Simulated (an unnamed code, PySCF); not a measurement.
Noncovalent pair: GeH4 (SMILES [GeH4]) (first 5 atoms) with H4OSi (SMILES O[SiH3]); geometry from B3LYP-D3(BJ)/def2-TZVP.
(charge 0, multiplicity 1):
```xyz
11

Ge     0.39343    -0.39215     0.44314
H     -0.90285    -1.19268     0.62537
H      1.37108    -0.70008     1.58413
H      0.08432     1.11010     0.40105
H      1.04381    -0.80140    -0.89261
O     -0.92024     0.44252     3.29623
Si    -0.14683     0.32681     4.75451
H     -1.82216     0.77053     3.27510
H     -0.03619     1.65036     5.41543
H      1.19621    -0.20231     4.45227
H     -0.86116    -0.59151     5.67500
```

Interaction energies are E(AB) − E(A) − E(B) at the monomers' geometry in the complex; basis-set methods are counterpoise corrected.

Frozen-core correlation. Filled d and f shells under p-block atoms count as core. CBS: X⁻³ extrapolation of the correlation energy, Hartree–Fock from the larger set.

Codes used: unnamed code (Gaussian basis) for Hartree–Fock, density functionals and correlated methods; PySCF for the dispersion terms. Each number belongs to the level named beside it.

PBE/def2-TZVPPD gives -2.1 kJ/mol for the interaction energy.

Q: Predict the shift from PBE, with its sign, for: PBE-D3(BJ)/def2-TZVPPD, r2SCAN/def2-TZVPPD, B3LYP/def2-TZVPPD, wB97M-V/def2-TZVPPD, B2PLYP/def2-TZVPPD, MP2/CBS(def2-TZVPPD, def2-QZVPPD), MP2/CBS(def2-TZVPPD, def2-QZVPPD) + ΔCCSD(T)/def2-SVPD.

A: PBE-D3(BJ)/def2-TZVPPD -4.9; r2SCAN/def2-TZVPPD -2.3; B3LYP/def2-TZVPPD 2.8; wB97M-V/def2-TZVPPD -5.0; B2PLYP/def2-TZVPPD -0.2; MP2/CBS(def2-TZVPPD, def2-QZVPPD) -4.6; MP2/CBS(def2-TZVPPD, def2-QZVPPD) + ΔCCSD(T)/def2-SVPD -5.0 kJ/mol. 1 of 7 lie above PBE; the widest gap is to wB97M-V/def2-TZVPPD.

The unnamed code is an electronic-structure program.
